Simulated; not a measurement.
A set of 12 reactions (substitution), with CCSD(T)/CBS values in kJ/mol:

```tsv
reaction	ΔE
`C[SiH2]CC=S` + `OC=S` → `S=COC=S` + `C[SiH2]C`	24.8
`OCC[SiH2]Cl` + `[NH2][GeH3]` → `OC[NH][GeH3]` + `C[SiH2]Cl`	2.4
`CC[Si](F)(F)F` + `[SiH3]S` → `CS[SiH3]` + `C[Si](F)(F)F`	-0.4
`C[O][V](=[O])([OH])[OH]` + `OB(O)O` → `COB(O)O` + `[O]=[V]([OH])([OH])[OH]`	6.2
`[CH3][Ga]([SiH3])[SH]` + `[F][Hf]([F])([F])[SH]` → `C[S][Hf]([F])([F])[F]` + `[SiH3][GaH][SH]`	54.4
`CCC(C)Cl` + `BN[SiH3]` → `BN(C)[SiH3]` + `CC(C)Cl`	34.4
`CO[Si]1(Cl)CO1` + `O[SiH2]B(O)F` → `CO[SiH2]B(O)F` + `O[Si]1(Cl)CO1`	-9.8
`CBCSC` + H₂Se → `CBC[SeH]` + CH₃SH	-20.3
`OCC[SiH2]Cl` + CH₃SH → `CSCO` + `C[SiH2]Cl`	-15.3
`[AlH2][O]CS` + `F[SiH]1CN1` → `F[SiH]1CN1CS` + `[OH][AlH2]`	-21.2
`C[Se]C(F)(F)F` + H₂Se → `FC(F)(F)[SeH]` + `C[SeH]`	15.2
`N=C(O)Br` + NH₃ → `N=C(N)Br` + H₂O	-26.1
```

Calculated with an electronic-structure code (gas phase, PBE0-D4/def2-TZVP geometries, no zero-point term in ΔE). CBS: MP2 limit from def2 TZ/QZ plus the TZ coupled-cluster correction, frozen cores. This one scheme is used for every species. DFT in def2-TZVPP. B3LYP here is the variant with VWN-RPA as its local correlation; programs differ in this. def2 core potentials past Kr. For Br, Ga, Ge, Hf, Se, V outer-core shells are correlated without core-valence functions, which leaves a few kJ/mol of doubt a bond. Scalar relativity is left out up to krypton. One conformer a species, not always the lowest. Close contacts that the SMILES don't draw, and that count in the energies: H···Hf 2.70 Å in `C[S][Hf]([F])([F])[F]`; Se···B 2.35 Å in `CBC[SeH]`; S···Al 2.54 Å in `[AlH2][O]CS`.

Give the mean, mean absolute and largest difference (level minus CCSD(T)/CBS, kJ/mol) for: PBE-D4, r2SCAN-D4, PBE0-D4, ωB97X-V, ωB97M-V, PBE, B3LYP, MP2/def2-TZVPP, CCSD/def2-TZVPP, CCSD(T)/def2-TZVPP, HF/def2-QZVPP, MP2/def2-QZVPP, SCS-MP2/def2-QZVPP, CCSD/CBS(def2). (An estimate is asked.)

The program gave:
```csv
level,mean,mean absolute,largest
PBE-D4,-1.9,4.0,9.2
r2SCAN-D4,-0.9,3.6,11.5
PBE0-D4,-0.5,2.0,8.9
ωB97X-V,0.2,3.2,8.5
ωB97M-V,0.0,2.4,5.5
PBE,-2.0,4.8,-11.5
B3LYP,-1.5,3.5,-13.3
MP2/def2-TZVPP,-1.1,2.6,-8.5
CCSD/def2-TZVPP,0.5,2.0,4.5
CCSD(T)/def2-TZVPP,-0.2,2.2,-4.9
HF/def2-QZVPP,1.8,4.6,20.7
MP2/def2-QZVPP,-1.0,2.4,-6.4
SCS-MP2/def2-QZVPP,-0.7,1.4,-4.2
CCSD/CBS(def2),0.7,1.3,4.0
```

The largest T1 diagnostic in the set is 0.032, for `[O]=[V]([OH])([OH])[OH]` (customary mark 0.02).

CCSD(T)/CBS is a level of theory with its own doubt, and the functionals carry their triple-zeta basis error, so these figures describe this set and don't rank the functionals.

Wall-clock times of runs on species here (3 to 14 atoms): PBE-D4/def2-TZVPP single point (44 runs), 0.25 to 4.5 s each on 2 to 4 threads, plus one NVIDIA H100 GPU for 2 of the runs; wB97X-V/def2-TZVPP single point (44 runs), 0.5 to 14 s each on 2 to 4 threads, plus one NVIDIA H100 GPU for 2 of the runs; MP2/def2-QZVPP single point (36 runs), 4.6 to 49 s each on 2 to 4 threads, plus one NVIDIA H100 GPU for 2 of the runs; PBE0-D4/def2-TZVP vibrational analysis (37 runs), 0.8 s to 3.9 min each on 2 to 4 threads, plus one NVIDIA H100 GPU for one of the runs. They ran on various AMD EPYC, Arm Neoverse and Intel Xeon processors (where recorded). Some hosts and some GPUs were shared with other jobs. The program was a development build.
